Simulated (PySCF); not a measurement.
## Correlation energy of Lr⁸³⁺ (lawrencium, charge +83)

[Ar] 3d2, high-spin 3F determinant. Calculation: PySCF 2.14, in an uncontracted even-tempered set (16 s from 32 bohr⁻², ratio 2.5; 10 p from 41 bohr⁻², ratio 2.5; 7 d from 41 bohr⁻², ratio 2.5; 4 f from 140 bohr⁻², ratio 2.7; 3 g from 210 bohr⁻², ratio 2.7); the non-relativistic Hamiltonian (point nucleus). Frozen: [Ne]; 10 electrons correlated; the 26 highest virtual orbitals of each spin left out.

```tsv
level	correlation energy (mhartree)
CCSD	-689.03
(T)	-3.60
CCSD(T)	-692.63
```

Diagnostics: T1 = 0.00016, D1 = 0.0003, largest double amplitude 0.027.

A non-relativistic calculation at this Z misses sizeable relativistic shifts. Spin-orbit coupling is strong in this species (close to jj coupling), so the high-spin LS determinant is a model state, not a physical level.

Cost of the coupled-cluster step: 77 s of wall time on 2 threads of Neoverse-N1 (shared host), for 10 correlated electrons.

Iterations:

```
CC2 = 0
CCSD nocc = (np.int64(6), np.int64(4)), nmo = (105, 105)
frozen orbitals [[0, 1, 2, 3, 4, 110, 111, 112, 113, 114, 115, 116, 117, 118, 119, 120, 121, 122, 123, 124, 125, 126, 127, 128, 129, 130, 131, 132, 133, 134, 135], [0, 1, 2, 3, 4, 110, 111, 112, 113, 114, 115, 116, 117, 118, 119, 120, 121, 122, 123, 124, 125, 126, 127, 128, 129, 130, 131, 132, 133, 134, 135]]
max_cycle = 100
direct = 0
conv_tol = 1e-08
conv_tol_normt = 1e-06
diis_space = 8
diis_start_cycle = 0
Init t2, MP2 energy = -0.616021070040808
Init E_corr(UCCSD) = -0.616021070040808
cycle = 1  E_corr(UCCSD) = -0.674520133621223  dE = -0.0584990636  norm(t1,t2) = 0.0161567
cycle = 2  E_corr(UCCSD) = -0.685930882515071  dE = -0.0114107489  norm(t1,t2) = 0.00353962
cycle = 3  E_corr(UCCSD) = -0.689059710796035  dE = -0.00312882828  norm(t1,t2) = 0.000866602
cycle = 4  E_corr(UCCSD) = -0.689032849329931  dE = 2.68614661e-05  norm(t1,t2) = 7.47082e-05
cycle = 5  E_corr(UCCSD) = -0.689033569779476  dE = -7.20449545e-07  norm(t1,t2) = 2.55332e-06
cycle = 6  E_corr(UCCSD) = -0.689033457184686  dE = 1.1259479e-07  norm(t1,t2) = 3.26105e-07
cycle = 7  E_corr(UCCSD) = -0.689033471090545  dE = -1.39058586e-08  norm(t1,t2) = 1.93967e-08
cycle = 8  E_corr(UCCSD) = -0.689033473959182  dE = -2.86863688e-09  norm(t1,t2) = 8.77212e-09
UCCSD converged
E(UCCSD) = -24992.48582297049  E_corr = -0.6890334739591819
UCCSD(T) correction = -0.00360352589080812
```

At this charge a non-relativistic calculation is a model, useful for the Z dependence of the correlation energy.

Spin-orbit coupling is strong in this species, so the high-spin LS determinant is a model state.
